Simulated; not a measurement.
Relaxation of C₁₂H₁₅F₉N₂O₃S⁻, that is 1-butyl-3-methylimidazolium nonaflate with one electron more with UKS PBE-D4/def2-SVP.

```sh
$ dft run in.yaml --threads 2 --pin off --events-out ev --progress --plain --max-ram 32768MiB --backend cuda --devices 0, --max-vram 18GiB
```

```yaml
crystal:
  periodic: [false, false, false]
  atoms:
    - {symbol: C, position_ang: [-5.204164, -2.276193, 0.463329]}
    - {symbol: C, position_ang: [-4.171851, -1.338011, 1.089842]}
    - {symbol: C, position_ang: [-3.199986, -0.741395, 0.067203]}
    - {symbol: C, position_ang: [-2.174298, 0.230541, 0.647404]}
    - {symbol: N, position_ang: [-1.265640, -0.402572, 1.617011]}
    - {symbol: C, position_ang: [-1.264477, -0.231351, 2.985281]}
    - {symbol: C, position_ang: [-0.140410, -0.858054, 3.471138]}
    - {symbol: N, position_ang: [0.519640, -1.403351, 2.386379]}
    - {symbol: C, position_ang: [1.855257, -1.998446, 2.385240]}
    - {symbol: C, position_ang: [-0.170553, -1.102432, 1.270933]}
    - {symbol: H, position_ang: [-5.820851, -1.748981, -0.294134]}
    - {symbol: H, position_ang: [-5.893543, -2.692751, 1.224769]}
    - {symbol: H, position_ang: [-4.714269, -3.130932, -0.048143]}
    - {symbol: H, position_ang: [-4.691086, -0.509614, 1.622787]}
    - {symbol: H, position_ang: [-3.598326, -1.885899, 1.870853]}
    - {symbol: H, position_ang: [-2.667413, -1.553918, -0.475279]}
    - {symbol: H, position_ang: [-3.764775, -0.186968, -0.713101]}
    - {symbol: H, position_ang: [-1.514748, 0.660664, -0.137410]}
    - {symbol: H, position_ang: [-2.667024, 1.064458, 1.184308]}
    - {symbol: H, position_ang: [-2.047189, 0.333403, 3.498597]}
    - {symbol: H, position_ang: [0.245062, -0.949589, 4.490240]}
    - {symbol: H, position_ang: [1.819094, -3.012483, 1.942566]}
    - {symbol: H, position_ang: [2.214071, -2.065647, 3.427649]}
    - {symbol: H, position_ang: [2.508206, -1.335858, 1.774073]}
    - {symbol: H, position_ang: [0.155347, -1.284901, 0.240415]}
    - {symbol: O, position_ang: [2.527914, 0.072083, 0.237329]}
    - {symbol: S, position_ang: [1.435454, 1.071524, -0.002370]}
    - {symbol: O, position_ang: [0.423776, 0.632595, -1.031899]}
    - {symbol: O, position_ang: [0.838920, 1.671363, 1.228873]}
    - {symbol: C, position_ang: [2.309383, 2.528508, -0.829376]}
    - {symbol: F, position_ang: [1.370512, 3.380013, -1.304027]}
    - {symbol: F, position_ang: [3.034211, 3.169699, 0.120215]}
    - {symbol: C, position_ang: [3.304371, 2.186563, -1.983049]}
    - {symbol: F, position_ang: [4.375029, 1.544533, -1.468527]}
    - {symbol: F, position_ang: [3.727482, 3.383651, -2.495581]}
    - {symbol: C, position_ang: [2.745310, 1.344432, -3.172679]}
    - {symbol: F, position_ang: [2.654062, 0.049123, -2.799887]}
    - {symbol: F, position_ang: [1.524920, 1.805178, -3.535227]}
    - {symbol: C, position_ang: [3.649648, 1.394361, -4.449469]}
    - {symbol: F, position_ang: [3.239892, 0.441509, -5.306836]}
    - {symbol: F, position_ang: [3.556809, 2.583117, -5.062601]}
    - {symbol: F, position_ang: [4.936203, 1.162049, -4.136862]}
basis:
  gaussian: {orbitals: def2-SVP, fitting: {mean_field: def2-universal-jkfit}}
total_charge: -1
magnetization: {spin_polarized: true, initial_magnetization: 1}
hamiltonian: {xc: pbe, dispersion: d4}
scf: {lower_state_search: "off"}
output: {orbitals: {seedname: orbitals}}
relax: {f_tol: 0.03, max_steps: 70}
```

Hardware: 2 threads of AMD EPYC 7R13 on a shared host and a share (18 GiB) of an NVIDIA H100 80GB HBM3. Wall time 3 min, peak host memory 0.94 GiB.

Positions (Å) and forces (eV/Å) at steps 1, 2, 3, 4, 5, 6 of 33:

```xyz
42
step=1 energy=-57004.7491 eV
C    -5.204   -2.276    0.463    0.028    0.045    0.039
C    -4.172   -1.338    1.090    0.112   -0.064   -0.105
C    -3.200   -0.741    0.067   -0.090    0.020   -0.040
C    -2.174    0.231    0.647    0.974   -0.356    0.883
N    -1.266   -0.403    1.617   -2.987    1.859   -0.277
C    -1.264   -0.231    2.985    0.094   -0.105    0.669
C    -0.140   -0.858    3.471   -0.324    0.249    0.180
N     0.520   -1.403    2.386    2.331   -1.025    2.299
C     1.855   -1.998    2.385   -0.884    0.948    0.101
C    -0.171   -1.102    1.271    0.738   -1.778   -3.427
H    -5.821   -1.749   -0.294   -0.024    0.006   -0.044
H    -5.894   -2.693    1.225   -0.070   -0.051    0.043
H    -4.714   -3.131   -0.048    0.011   -0.008   -0.015
H    -4.691   -0.510    1.623   -0.038    0.053    0.035
H    -3.598   -1.886    1.871    0.031    0.056   -0.038
H    -2.667   -1.554   -0.475    0.062   -0.036    0.075
H    -3.765   -0.187   -0.713   -0.150    0.014   -0.102
H    -1.515    0.661   -0.137   -0.126    0.034   -0.156
H    -2.667    1.064    1.184   -0.181    0.123   -0.013
H    -2.047    0.333    3.499   -0.010    0.016    0.034
H     0.245   -0.950    4.490   -0.007    0.015    0.038
H     1.819   -3.012    1.943    0.031   -0.406   -0.228
H     2.214   -2.066    3.428    0.058   -0.012    0.055
H     2.508   -1.336    1.774    0.159   -0.179    0.022
H     0.155   -1.285    0.240    0.009    0.160    0.344
O     2.528    0.072    0.237    0.397    0.371   -0.300
S     1.435    1.072   -0.002   -0.822   -1.085    0.602
O     0.424    0.633   -1.032    0.351    0.505   -0.427
O     0.839    1.671    1.229    0.278    0.517   -0.213
C     2.309    2.529   -0.829   -0.087   -0.560   -0.074
F     1.371    3.380   -1.304   -0.065    0.273   -0.139
F     3.034    3.170    0.120    0.237    0.294    0.160
C     3.304    2.187   -1.983   -0.480   -0.267    0.380
F     4.375    1.545   -1.469    0.151   -0.006   -0.049
F     3.727    3.384   -2.496    0.247    0.369   -0.267
C     2.745    1.344   -3.173    0.055    0.060    0.216
F     2.654    0.049   -2.800    0.090   -0.050   -0.098
F     1.525    1.805   -3.535   -0.016    0.070   -0.131
C     3.650    1.394   -4.449   -0.307   -0.041    0.484
F     3.240    0.442   -5.307    0.049   -0.118   -0.269
F     3.557    2.583   -5.063    0.042    0.110   -0.167
F     4.936    1.162   -4.137    0.135   -0.023   -0.080
42
step=2 energy=-57005.1496 eV
C    -5.232   -2.278    0.471    0.008    0.020    0.021
C    -4.203   -1.334    1.096   -0.009   -0.020   -0.004
C    -3.225   -0.739    0.083   -0.091   -0.030   -0.097
C    -2.186    0.199    0.703    0.583   -0.263    0.441
N    -1.332   -0.484    1.668   -1.337    0.979   -0.184
C    -1.324   -0.324    3.046    0.214    0.110    0.257
C    -0.192   -0.932    3.535   -0.130    0.155    0.004
N     0.483   -1.501    2.465    1.145   -0.295    1.042
C     1.831   -2.034    2.458   -0.597    0.401   -0.076
C    -0.250   -1.273    1.316   -0.026   -1.229   -1.418
H    -5.846   -1.757   -0.295   -0.014   -0.005   -0.010
H    -5.927   -2.697    1.229   -0.011   -0.008   -0.002
H    -4.735   -3.131   -0.036    0.002   -0.009   -0.001
H    -4.726   -0.504    1.626   -0.014   -0.004    0.004
H    -3.624   -1.873    1.879    0.001    0.013   -0.020
H    -2.685   -1.559   -0.442   -0.008   -0.005    0.022
H    -3.782   -0.182   -0.706   -0.012   -0.004   -0.006
H    -1.518    0.621   -0.083   -0.060    0.057   -0.008
H    -2.681    1.043    1.230   -0.034    0.040   -0.009
H    -2.084    0.276    3.557    0.003   -0.033    0.025
H     0.208   -0.974    4.554   -0.049   -0.025    0.004
H     1.826   -3.071    2.039    0.081   -0.103   -0.025
H     2.214   -2.062    3.496    0.053   -0.013   -0.022
H     2.470   -1.387    1.813    0.087   -0.077    0.056
H     0.113   -1.402    0.296    0.207    0.367    0.048
O     2.571    0.163    0.168   -0.013    0.167   -0.060
S     1.464    1.147   -0.069   -0.485   -0.402    0.177
O     0.482    0.757   -1.147    0.224    0.108    0.180
O     0.871    1.790    1.143    0.110   -0.041   -0.174
C     2.358    2.597   -0.882   -0.003   -0.261   -0.029
F     1.440    3.467   -1.375   -0.009    0.158   -0.078
F     3.096    3.247    0.058    0.111    0.115    0.011
C     3.346    2.231   -2.029   -0.068    0.010    0.133
F     4.419    1.588   -1.518    0.041    0.028   -0.042
F     3.786    3.419   -2.569    0.082    0.059   -0.105
C     2.783    1.379   -3.210   -0.122   -0.153    0.029
F     2.695    0.082   -2.840    0.031    0.115   -0.056
F     1.566    1.840   -3.587    0.054    0.006   -0.043
C     3.682    1.414   -4.489    0.035    0.028    0.043
F     3.278    0.459   -5.352   -0.023    0.009    0.036
F     3.597    2.598   -5.116    0.005    0.042   -0.053
F     4.972    1.180   -4.184    0.040   -0.007   -0.012
42
step=3 energy=-57005.3308 eV
C    -5.245   -2.270    0.454    0.011   -0.008   -0.020
C    -4.225   -1.321    1.085   -0.064    0.027    0.068
C    -3.237   -0.716    0.088   -0.026   -0.055   -0.092
C    -2.181    0.191    0.745   -0.094   -0.009   -0.138
N    -1.371   -0.527    1.693    0.435   -0.241    0.230
C    -1.338   -0.363    3.078    0.108    0.165   -0.173
C    -0.212   -0.975    3.567    0.168    0.125   -0.089
N     0.485   -1.547    2.508   -0.427    0.169   -0.276
C     1.839   -2.015    2.496    0.011   -0.330   -0.116
C    -0.300   -1.402    1.321   -0.082   -0.293   -0.165
H    -5.859   -1.755   -0.317    0.001   -0.003    0.013
H    -5.943   -2.699    1.205    0.027    0.024   -0.017
H    -4.738   -3.119   -0.052   -0.006    0.002    0.006
H    -4.756   -0.497    1.618   -0.001   -0.026   -0.013
H    -3.642   -1.857    1.865   -0.018   -0.016    0.005
H    -2.697   -1.540   -0.433   -0.030    0.031   -0.023
H    -3.785   -0.148   -0.702    0.077   -0.002    0.063
H    -1.517    0.624   -0.039   -0.006    0.017    0.075
H    -2.679    1.037    1.272    0.067   -0.048    0.002
H    -2.084    0.251    3.596    0.001   -0.074    0.006
H     0.183   -1.004    4.590   -0.057   -0.019   -0.030
H     1.884   -3.071    2.100    0.051    0.224    0.126
H     2.243   -2.012    3.530   -0.004    0.002   -0.051
H     2.477   -1.378    1.838   -0.056    0.036    0.048
H     0.180   -1.320    0.317   -0.089    0.325    0.561
O     2.583    0.175    0.146   -0.221   -0.030    0.070
S     1.450    1.131   -0.084    0.009    0.298   -0.239
O     0.490    0.759   -1.187    0.115   -0.096    0.383
O     0.858    1.793    1.116   -0.012   -0.285   -0.088
C     2.354    2.582   -0.896    0.186    0.185   -0.151
F     1.453    3.472   -1.400   -0.052   -0.004    0.016
F     3.107    3.244    0.032   -0.022   -0.036    0.058
C     3.344    2.231   -2.045    0.072   -0.043   -0.102
F     4.426    1.591   -1.546   -0.026    0.015    0.008
F     3.789    3.419   -2.595   -0.076   -0.054    0.083
C     2.788    1.384   -3.233   -0.012   -0.059   -0.092
F     2.704    0.085   -2.881   -0.039    0.053    0.023
F     1.577    1.848   -3.628    0.011   -0.021    0.040
C     3.696    1.430   -4.506    0.153    0.049   -0.134
F     3.298    0.476   -5.375   -0.039    0.011    0.069
F     3.614    2.615   -5.137   -0.014   -0.014    0.033
F     4.988    1.196   -4.203   -0.027    0.009    0.023
42
step=4 energy=-57005.3950 eV
C    -5.269   -2.272    0.442   -0.006   -0.013   -0.011
C    -4.253   -1.329    1.087   -0.033    0.014    0.022
C    -3.252   -0.727    0.100    0.041   -0.001   -0.005
C    -2.189    0.162    0.774   -0.191    0.049   -0.219
N    -1.389   -0.562    1.721    0.478   -0.411    0.275
C    -1.339   -0.374    3.100    0.001    0.200   -0.162
C    -0.211   -0.978    3.586    0.189    0.002   -0.001
N     0.466   -1.580    2.533   -0.595    0.146   -0.277
C     1.824   -2.029    2.515    0.186   -0.267   -0.072
C    -0.317   -1.441    1.338    0.240    0.227   -0.304
H    -5.875   -1.754   -0.333    0.005   -0.002    0.010
H    -5.974   -2.700    1.186    0.010    0.011   -0.012
H    -4.759   -3.122   -0.060   -0.006    0.006    0.005
H    -4.788   -0.506    1.617    0.005   -0.016   -0.016
H    -3.681   -1.871    1.872   -0.012   -0.010    0.006
H    -2.720   -1.550   -0.429   -0.018    0.018   -0.008
H    -3.785   -0.140   -0.684    0.048    0.001    0.044
H    -1.522    0.605   -0.001    0.016    0.000    0.044
H    -2.682    1.007    1.306    0.041   -0.039    0.006
H    -2.094    0.224    3.623   -0.001   -0.039    0.009
H     0.180   -1.010    4.609   -0.034   -0.021    0.003
H     1.895   -3.084    2.132   -0.010    0.185    0.073
H     2.238   -2.010    3.544   -0.014    0.012   -0.029
H     2.448   -1.384    1.853   -0.030    0.030    0.020
H     0.235   -1.179    0.388   -0.313   -0.083    0.579
O     2.592    0.183    0.137   -0.143   -0.002    0.053
S     1.465    1.143   -0.100   -0.014    0.160   -0.194
O     0.500    0.755   -1.190    0.107   -0.028    0.273
O     0.870    1.799    1.100    0.002   -0.179   -0.062
C     2.372    2.592   -0.922    0.075    0.178   -0.051
F     1.469    3.484   -1.423    0.007   -0.056    0.022
F     3.125    3.253    0.010   -0.039   -0.069   -0.024
C     3.359    2.238   -2.072    0.109    0.035   -0.080
F     4.443    1.600   -1.574   -0.044    0.000    0.008
F     3.802    3.430   -2.618   -0.060   -0.058    0.057
C     2.807    1.395   -3.264   -0.018   -0.032   -0.024
F     2.720    0.096   -2.913   -0.033    0.040    0.016
F     1.598    1.860   -3.659    0.008   -0.019    0.037
C     3.721    1.444   -4.534    0.108    0.023   -0.124
F     3.321    0.490   -5.403   -0.015    0.019    0.053
F     3.638    2.629   -5.165   -0.006   -0.028    0.044
F     5.012    1.210   -4.229   -0.043    0.016    0.016
42
step=5 energy=-57005.4240 eV
C    -5.288   -2.275    0.437   -0.003   -0.003   -0.008
C    -4.271   -1.338    1.089   -0.001    0.008    0.013
C    -3.257   -0.746    0.108    0.045    0.015    0.009
C    -2.192    0.141    0.780   -0.073    0.038   -0.087
N    -1.390   -0.578    1.735    0.125   -0.122    0.150
C    -1.318   -0.347    3.105   -0.026    0.043   -0.083
C    -0.198   -0.966    3.591    0.106    0.069    0.011
N     0.454   -1.591    2.537   -0.219   -0.061   -0.077
C     1.817   -2.036    2.510    0.092   -0.058   -0.021
C    -0.323   -1.449    1.347    0.081    0.081   -0.112
H    -5.883   -1.753   -0.343    0.002   -0.002    0.001
H    -6.002   -2.696    1.176    0.002    0.003   -0.005
H    -4.780   -3.129   -0.060   -0.003    0.001    0.000
H    -4.804   -0.510    1.611    0.003   -0.005   -0.005
H    -3.712   -1.883    1.880   -0.002    0.001    0.000
H    -2.730   -1.570   -0.422   -0.006   -0.001    0.000
H    -3.779   -0.150   -0.676    0.011   -0.004    0.010
H    -1.519    0.580    0.009    0.000    0.009    0.002
H    -2.679    0.989    1.310    0.005   -0.015   -0.002
H    -2.076    0.246    3.628   -0.009   -0.015    0.003
H     0.188   -1.011    4.615   -0.002    0.004   -0.001
H     1.891   -3.086    2.130   -0.014    0.052    0.011
H     2.237   -2.010    3.535   -0.004    0.004   -0.007
H     2.429   -1.383    1.845   -0.002    0.013    0.007
H     0.227   -1.161    0.421   -0.099   -0.051    0.170
O     2.597    0.190    0.143   -0.050    0.039    0.018
S     1.477    1.155   -0.101   -0.084   -0.056   -0.079
O     0.506    0.750   -1.176    0.083    0.030    0.133
O     0.879    1.803    1.101    0.023   -0.055   -0.045
C     2.383    2.601   -0.932    0.017    0.081    0.001
F     1.477    3.489   -1.432    0.014   -0.026    0.009
F     3.134    3.259    0.001   -0.016   -0.025   -0.023
C     3.370    2.245   -2.082    0.042    0.028   -0.023
F     4.451    1.606   -1.582   -0.021    0.002    0.000
F     3.810    3.437   -2.625   -0.019   -0.035    0.022
C     2.816    1.402   -3.273   -0.007   -0.014    0.016
F     2.724    0.105   -2.917   -0.011    0.030   -0.003
F     1.606    1.869   -3.664    0.007   -0.008    0.012
C     3.731    1.451   -4.543    0.026   -0.004   -0.047
F     3.329    0.496   -5.408    0.005    0.013    0.015
F     3.647    2.636   -5.172    0.003   -0.016    0.016
F     5.020    1.217   -4.235   -0.022    0.011    0.000
42
step=6 energy=-57005.4322 eV
C    -5.292   -2.272    0.426   -0.003    0.000    0.003
C    -4.274   -1.339    1.084    0.003   -0.002   -0.006
C    -3.250   -0.757    0.108    0.016    0.020    0.011
C    -2.190    0.131    0.780    0.005   -0.011    0.001
N    -1.390   -0.586    1.745   -0.126   -0.033    0.005
C    -1.297   -0.319    3.104    0.094    0.059   -0.034
C    -0.165   -0.923    3.585   -0.017   -0.046   -0.033
N     0.444   -1.606    2.538    0.018   -0.034    0.112
C     1.812   -2.046    2.494    0.041    0.069   -0.005
C    -0.339   -1.470    1.356   -0.051    0.001    0.050
H    -5.877   -1.749   -0.361    0.003    0.001   -0.001
H    -6.015   -2.685    1.160   -0.001   -0.001   -0.002
H    -4.786   -3.132   -0.063    0.000    0.000   -0.001
H    -4.808   -0.506    1.599    0.001    0.002    0.000
H    -3.726   -1.884    1.883    0.000    0.003   -0.006
H    -2.725   -1.585   -0.415    0.003   -0.003    0.004
H    -3.763   -0.161   -0.680   -0.007   -0.006   -0.009
H    -1.513    0.568    0.011    0.006    0.005   -0.001
H    -2.677    0.981    1.306   -0.008   -0.004    0.005
H    -2.052    0.276    3.629    0.010    0.022   -0.006
H     0.237   -0.948    4.604   -0.001   -0.013   -0.010
H     1.884   -3.096    2.122   -0.018   -0.012   -0.013
H     2.247   -2.008    3.513   -0.005   -0.011   -0.002
H     2.411   -1.392    1.817    0.011    0.002    0.005
H     0.205   -1.190    0.434    0.034    0.004   -0.082
O     2.597    0.190    0.155    0.003    0.030    0.003
S     1.475    1.151   -0.093   -0.057   -0.104   -0.016
O     0.505    0.736   -1.162    0.030    0.032    0.023
O     0.873    1.793    1.108    0.014    0.011   -0.007
C     2.378    2.600   -0.927    0.000    0.011    0.006
F     1.470    3.484   -1.426    0.001    0.002    0.002
F     3.128    3.257    0.006   -0.004    0.003   -0.002
C     3.367    2.246   -2.076   -0.002    0.007   -0.001
F     4.446    1.605   -1.575    0.003    0.000   -0.002
F     3.807    3.438   -2.615    0.005   -0.004    0.003
C     2.813    1.404   -3.268    0.000   -0.005    0.016
F     2.718    0.108   -2.912    0.002    0.001   -0.007
F     1.603    1.872   -3.657   -0.005    0.004   -0.004
C     3.729    1.453   -4.538   -0.011   -0.006    0.008
F     3.327    0.499   -5.403    0.006    0.004   -0.002
F     3.645    2.639   -5.166    0.000    0.002   -0.003
F     5.018    1.221   -4.229    0.002    0.001   -0.002
```

Single mean-field runs in def2-SVP are fitted with def2-universal-jkfit. The highest occupied level of the relaxed charge -1 doublet lies above zero (up to 1.59 eV). By energy differences its removal costs 0.41 eV (each at its own geometry, to the charge 0 singlet, at PBE0-D4/def2-TZVP). The relaxation made no stability test and no search for a lower SCF solution.
